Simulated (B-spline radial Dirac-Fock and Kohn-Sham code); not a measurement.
# Auger decay of the 4f5/2 hole in Es³⁺

System: Es³⁺, configuration [Rn] 5f10, inside a Watson sphere of charge -3 and radius 1.6 Å (a model of the Madelung potential; inside it an electron's potential energy is raised by 27.0 eV).

Input file task.json (cfg lists n, l and occupation; rrms is the nuclear radius in fm):

```json
{"items": [{
  "Z": 99,
  "q": 3,
  "cfg": [[1, 0, 2], [2, 0, 2], [2, 1, 6], [3, 0, 2], [3, 1, 6], [3, 2, 10], [4, 0, 2], [4, 1, 6], [4, 2, 10], [4, 3, 14], [5, 0, 2], [5, 1, 6], [5, 2, 10], [5, 3, 10], [6, 0, 2], [6, 1, 6]],
  "A": 252,
  "rrms": 5.8505,
  "watson": [-3, 1.6],
  "do": ["binding", "quiet", "decay"],
  "holes": ["K", "L1", "L2", "L3", "M1", "M2", "M3", "M4", "M5", "N1", "N2", "N3", "N4", "N5", "N6", "N7"]
}]}
```

Run with: `python xray_run.py task.json out`

Calculated with an atomic code on a B-spline grid, using independent-particle rates on relativistic LDA orbitals of the hole state (multipoles up to L = 3, Coulomb Auger matrix elements, transition energies from Dirac-Fock). Kinetic energies are configuration averages from the vacuum level; the two-hole energies are estimated from single-hole states.

```csv
transition,kinetic energy (eV),width (meV),share (%)
N6-O2O5,42.13,22.1,3.1
N6-O1O6,94.05,54.6,7.7
N6-O1O7,96.12,11.3,1.6
N6-O3O4,118.5,42.6,6.0
N6-O3O5,133.5,31.3,4.4
N6-O2O6,176.0,52.7,7.5
N6-O2O7,177.7,11.0,1.6
N6-O4O5,253.7,10.3,1.5
N6-O3O6,265.0,80.5,11.4
N6-O4O6,387.7,72.3,10.2
N6-O5O6,400.4,108,15.3
N6-O6P1,476.7,9.53,1.4
N6-O6P2,504.5,8.73,1.2
N6-O6P3,520.9,12.2,1.7
N6-O6O6,532.4,42.2,6.0
N6-O6O7,534.4,69.1,9.8
```

The listed channels hold 90 % of the non-radiative rate. Summed by principal shells, of 0.706 eV in all: NOO 90.6 %, NOP 9.3 %.
